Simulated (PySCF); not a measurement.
Compound: Ti(C5H4Me)(NH2)3, C6H13N3Ti (singlet state).
Geometry (PBE0-D3(BJ)/def2-SVP, Å), atoms numbered from 1 in this order:
```
atom  x, y, z in Å
Ti1   -0.122    0.385   -0.786
C2     0.232   -0.711    1.302
C3     0.723   -2.122    1.320
C4     1.021    0.462    1.303
C5     0.160    1.587    1.252
C6    -1.172    1.114    1.248
C7    -1.129   -0.296    1.259
H8     0.141   -2.745    0.625
H9     0.641   -2.560    2.328
H10    1.779   -2.180    1.018
H11    2.109    0.494    1.298
H12    0.473    2.630    1.207
H13   -2.070    1.726    1.180
H14   -1.990   -0.964    1.225
N15    1.580    0.328   -1.605
H16    1.804    0.976   -2.354
H17    2.427   -0.134   -1.286
N18   -0.945    1.861   -1.626
H19   -1.108    2.796   -1.266
H20   -1.493    1.718   -2.471
N21   -0.953   -1.122   -1.575
H22   -0.495   -1.593   -2.350
H23   -1.757   -1.660   -1.267
```

NICS = −σ at a ghost point: NICS(0) at the centroid of the ring atoms, NICS(1) 1 Å to either side along the normal of their mean plane, zz for the tensor component along that normal. Level: GIAO B3LYP/pcSseg-1 (pcSseg-2 on Ti) (PySCF, non-relativistic, gas phase) on the PBE0-D3(BJ)/def2-SVP geometry, one conformer.

Ring bond lengths (Å): C2–C4 1.414, C4–C5 1.418, C5–C6 1.413, C6–C7 1.411, C7–C2 1.424.

What do the NICS probes read (ppm)?

```csv
ring,type,NICS(0),"NICS(1), two faces","NICS(1)zz, two faces",rms pucker (Å),"centre to ring atoms, mean (Å)"
C2–C4–C5–C6–C7,5-membered carbocycle,-18.4,-10.9 / -23.6,-25.2 / 21.5,0.01,1.20
```

What do they say, and how far can they be read as aromaticity?

- C2–C4–C5–C6–C7: mean NICS(1)zz -1.9 ppm, near zero. C2, C4, C5, C6, C7 have four or more neighbours, and the NICS criterion for π rings isn't applied. The two faces differ by 46.7 ppm, so no symmetry operation interchanges them.

What is the mean of the two in-plane components of NICS at the second NICS(1) probe listed for ring C2–C4–C5–C6–C7, 1 Å off the ring?

The isotropic value is a third of the trace: (3 × -23.6 − (21.5))/2 = -46.2 ppm.

How do the values depend on the level or the medium?

```tsv
level	NICS(0), C2–C4–C5–C6–C7	mean NICS(1)zz, C2–C4–C5–C6–C7
B3LYP/pcSseg-1 (pcSseg-2 on Ti), gas	-18.4	-1.9
PBE/pcSseg-1 (pcSseg-2 on Ti), gas	-17.5	-1.4
PBE0/pcSseg-1 (pcSseg-2 on Ti), gas	-18.6	-3.4
```

The geometry is the same throughout.

Wall time of the runs with 23 atoms in the input: B3LYP/pcSseg-1 Ti:pcSseg-2 NMR shielding, 28 s; PBE0/pcSseg-1 Ti:pcSseg-2 NMR shielding, 38 s; PBE/pcSseg-1 Ti:pcSseg-2 NMR shielding, 43 s. They ran on 2 threads of AMD EPYC 9R45. Each time covers all that its run computed. The machines were shared with other jobs.
